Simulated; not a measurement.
Basis sets compared for trans-PdI2(PEt3)2 (C₁₂H₃₀I₂P₂Pd). The state is a singlet with charge 0. Geometry PBE-D4/def2-SVP. The program on 4 threads of AMD EPYC 7R13 on a shared host and a share (37 GiB) of an NVIDIA H100 80GB HBM3; times are rough, and most runs start from earlier orbitals.

```xyz
47

C    -2.167    0.304    2.878
C    -1.119    0.613    3.947
C    -1.586    2.792    1.486
C    -2.741    3.474    2.221
C    -3.334    0.766    0.248
C    -3.606   -0.684   -0.161
C     3.077    0.466   -1.696
C     3.708    0.991   -0.406
C     2.715   -2.290   -0.795
C     3.892   -2.733   -1.664
C     1.171   -1.280   -3.072
C     0.029   -2.297   -3.033
I    -0.309    1.953   -1.852
I     0.118   -2.097    1.565
P    -1.752    0.966    1.194
P     1.766   -0.806   -1.383
Pd    0.021    0.017   -0.033
H    -3.162    0.718    3.150
H    -2.282   -0.792    2.758
H    -1.015    1.702    4.131
H    -1.398    0.139    4.910
H    -0.128    0.212    3.653
H    -1.421    3.231    0.481
H    -0.626    2.922    2.029
H    -3.702    3.362    1.680
H    -2.884    3.079    3.248
H    -2.545    4.562    2.313
H    -4.164    1.176    0.863
H    -3.223    1.413   -0.647
H    -3.705   -1.355    0.716
H    -4.545   -0.754   -0.747
H    -2.778   -1.078   -0.786
H     3.835    0.026   -2.379
H     2.567    1.284   -2.245
H     4.220    0.190    0.166
H     4.460    1.776   -0.628
H     2.936    1.436    0.254
H     1.964   -3.099   -0.677
H     3.034   -2.058    0.242
H     3.584   -2.977   -2.701
H     4.688   -1.962   -1.721
H     4.355   -3.647   -1.239
H     0.835   -0.330   -3.538
H     2.037   -1.652   -3.659
H    -0.833   -1.896   -2.461
H    -0.319   -2.535   -4.058
H     0.332   -3.249   -2.551
```

In the def2 sets I, Pd take a core potential; there is no spin–orbit coupling. Single mean-field runs in def2-SVP, def2-TZVP are fitted with def2-universal-jkfit.

Binding counts from free atoms (C triplet, I doublet, P quartet, Pd singlet, H doublet) in the same basis, without a counterpoise term.

```json
{"level": "PBE-D4/def2-SVP", "functions": "437", "energy (Eh)": "-1880.0421", "HOMO (eV)": "-4.77", "LUMO (eV)": "-2.71", "binding per atom (eV)": "4.01", "wall time": "5.5 s"}
{"level": "PBE0-D4/def2-SVP", "functions": "437", "energy (Eh)": "-1880.2249", "HOMO (eV)": "-6.00", "LUMO (eV)": "-2.07", "binding per atom (eV)": "3.97", "wall time": "6.5 s"}
```

Q: Estimate the rows for PBE-D4/def2-TZVP (with forces), PBE0-D4/def2-TZVP.

A: 
| level | functions | energy (Eh) | HOMO (eV) | LUMO (eV) | binding per atom (eV) | wall time |
| --- | --- | --- | --- | --- | --- | --- |
| PBE-D4/def2-TZVP (with forces) | 766 | -1880.8487 | -4.92 | -2.83 | 3.99 | 9 s |
| PBE0-D4/def2-TZVP | 766 | -1881.0112 | -6.10 | -2.13 | 3.94 | 8 s |
